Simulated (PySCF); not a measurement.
`C[C@@H](I)CC(F)(F)F`, C4H6F3I: shieldings with and without spin–orbit coupling

Geometry:
```csv
atom,x (Å),y (Å),z (Å)
C1,-1.512,-0.506,-0.518
C2,-0.706,0.626,0.079
I3,-1.903,1.661,1.584
C4,0.610,0.225,0.728
C5,1.654,-0.272,-0.247
F6,1.845,0.596,-1.247
F7,1.330,-1.448,-0.800
F8,2.823,-0.440,0.373
H9,-2.461,-0.141,-0.931
H10,-0.943,-0.980,-1.333
H11,-1.735,-1.278,0.234
H12,-0.525,1.414,-0.664
H13,1.063,1.087,1.239
H14,0.458,-0.561,1.483
```

[PySCF integrals, density fitting: GIAO shieldings; PBE0/pcJ-1 (dyall-v2z on I), no solvent, Gaussian nuclear model, structure from PBE0-D3(BJ)/def2-SVP]

Equivalent atoms are averaged.

Isotropic shieldings, Schrödinger Hamiltonian:
```tsv
atoms	σ (ppm)
I3	3434
F6/F7/F8	257.2
C1	155.9
C2	143.3
C4	135.7
C5	53.2
H9/H10/H11	29.65
H12	27.36
H13	28.84
H14	29.08
```

(1) Give the shieldings of the two-component calculation and the changes.

(2) How much does spin–orbit coupling lower the total energy, and what happens to the HOMO–LUMO gap?

Results:

(1) 
```json
{"atoms": "I3", "place against the nearest atom past Zn": "itself", "scalar change": "-109", "spin change": "+1373", "σ, full (ppm)": "4698"}
{"atoms": "F6/F7/F8", "place against the nearest atom past Zn": "4 bonds away", "scalar change": "-0.6", "spin change": "+5.0", "σ, full (ppm)": "261.7"}
{"atoms": "C1", "place against the nearest atom past Zn": "2 bonds away", "scalar change": "0.0", "spin change": "+0.2", "σ, full (ppm)": "156.0"}
{"atoms": "C2", "place against the nearest atom past Zn": "bonded", "scalar change": "-3.9", "spin change": "+32.0", "σ, full (ppm)": "171.5"}
{"atoms": "C4", "place against the nearest atom past Zn": "2 bonds away", "scalar change": "0.0", "spin change": "-0.6", "σ, full (ppm)": "135.1"}
{"atoms": "C5", "place against the nearest atom past Zn": "3 bonds away", "scalar change": "-0.2", "spin change": "+2.1", "σ, full (ppm)": "55.1"}
{"atoms": "H9/H10/H11", "place against the nearest atom past Zn": "3 bonds away", "scalar change": "-0.01", "spin change": "-0.18", "σ, full (ppm)": "29.46"}
{"atoms": "H12", "place against the nearest atom past Zn": "2 bonds away", "scalar change": "-0.07", "spin change": "-0.37", "σ, full (ppm)": "26.92"}
{"atoms": "H13", "place against the nearest atom past Zn": "3 bonds away", "scalar change": "-0.02", "spin change": "-0.11", "σ, full (ppm)": "28.70"}
{"atoms": "H14", "place against the nearest atom past Zn": "3 bonds away", "scalar change": "-0.01", "spin change": "-0.06", "σ, full (ppm)": "29.01"}
```

Scalar change: spin-free X2C less non-relativistic. Spin change: spin–orbit X2C less spin-free X2C; at a heavy nucleus it also holds the spin-dependent field terms, which shield all compounds of the element alike (a few ppm at F already). Among H and C the largest spin change is at C2 (bonded): shielded by 32.0 ppm, so its chemical shift falls against a spin-free estimate.

(2) With screened-nuclear spin–orbit coupling the energy falls by 33.6 eV, nearly all of it in the cores of the heavy atoms; the gap goes from 6.25 to 5.96 eV.

Timing: 3 timed runs behind this (PBE0/pcJ-1 I:dyall-v2z NMR shielding; inputs of 14 atoms) took 2.4 to 8.3 min of wall time each, on one thread of Arm Neoverse V2 or Intel Xeon Platinum 8488C. The hosts were shared with other jobs.
